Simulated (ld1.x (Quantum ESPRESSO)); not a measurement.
## Logarithmic derivatives: dysprosium, TM

dysprosium, norm-conserving Troullier–Martins (Kleinman–Bylander form), made with ld1.x (Quantum ESPRESSO) 7.5 (PBE, scalar-relativistic). Core [Xe] 4f9, reference 5d1 6s2 6p0. Waves: 6s (bound): rc 3.50 bohr; 6p (bound, empty): rc 3.10 bohr; 5d (bound): rc 2.70 bohr. Local part: the d channel. Core correction: a·sin(br)/r model core, default radius (core density twice the valence density).

The phase is arctan(r·u′/u) with u = r·R(r), unwrapped; energies in Ry, scanned from -2 to 5 Ry. A pole is an energy at which the radial function vanishes at the test radius. The pseudo phase is shifted by a multiple of π to meet the all-electron one at the reference energy, and phase errors are pseudo minus all-electron; the curves can meet again beyond the range given. Levels narrower than the energy grid can be missing from the lists of poles.

| channel | radius (bohr) | reference energy (Ry) | poles, all-electron | poles, pseudo | unbroken range about the reference energy with phases within 0.05 rad | phase error 1 Ry above the reference energy (rad) |
| --- | --- | --- | --- | --- | --- | --- |
| s | 3.78 | -0.31 | 0.58, 4.83 | 0.56, 3.51 | below 1.4 | -0.007 |
| p | 3.78 | -0.10 | 1.40 | -0.18, 1.58 | -0.2 to 0.1 | +0.037 |
| d | 3.78 | -0.17 | 0.08, 2.97 | 0.08, 2.95 | below 4.7 | -0.000 |

Note: ghost states, extra bound levels that the all-electron valence spectrum of the same l lacks: s at -27.6 eV, p at -2.71 eV. A true bound ghost makes a file unfit for plane-wave use.

Phases in the s channel:

```tsv
E (Ry)	all-electron	pseudo
-2.00	1.347	1.378
-1.76	1.324	1.327
-1.52	1.293	1.295
-1.28	1.248	1.249
-1.04	1.174	1.174
-0.80	1.029	1.029
-0.56	0.642	0.641
-0.32	-0.467	-0.467
-0.08	-1.183	-1.184
0.16	-1.412	-1.414
0.40	-1.519	-1.523
0.64	-1.586	-1.593
0.88	-1.638	-1.649
1.12	-1.685	-1.705
1.36	-1.737	-1.774
1.60	-1.803	-1.885
1.84	-1.903	-2.140
2.08	-2.096	-3.081
2.32	-2.604	-4.160
2.56	-3.653	-4.452
2.80	-4.208	-4.568
3.04	-4.413	-4.633
3.28	-4.513	-4.678
3.52	-4.572	-4.714
3.76	-4.613	-4.746
4.00	-4.643	-4.780
4.24	-4.667	-4.820
4.48	-4.687	-4.874
4.72	-4.705	-4.965
4.96	-4.721	-5.169
```

The run behind this took 2.1 s of wall time on one thread (processor not recorded).
